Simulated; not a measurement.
The structure below was handed to an optimiser as a first guess. Si(CH3)(OH)3, start shape: square pyramidal with the centre at the apex.

```xyz
11

Si    -0.0676     0.4216     0.8721
O      1.5714     0.4216     0.1078
H      2.3145     0.4216     0.7313
O     -0.0676     2.0606     0.1078
H     -0.0676     2.0606    -0.8622
O     -1.7065     0.4216     0.1078
H     -1.7065     0.4216    -0.8622
C     -0.0676    -1.3100     0.0647
H     -0.0676    -2.0740     0.8421
H     -0.9574    -1.4226    -0.5547
H      0.8223    -1.4226    -0.5547
```
Charge 0, spin multiplicity 1.

Level of theory: PBE0/def2-TZVP, restricted.

After 25 energy evaluations the energy has fallen by 189.0 kcal/mol and the intended bonds are there, in a shape that is tetrahedral. The end point (C1): minimum.

Final distances Si1–O2 1.648 Å, Si1–O4 1.639 Å, Si1–O6 1.638 Å, Si1–C8 1.848 Å; angles at Si1 104, 106, 109, 112, 113, 113°.

Bonds are judged by distance (1.2 times the sum of covalent radii, 1.32 for bridging hydrogen, 1.5 where pieces are held stiffly; atoms across a flat four-ring of two O, N, S or halogen bridges, and doubly bridged s-block atoms, are not joined).
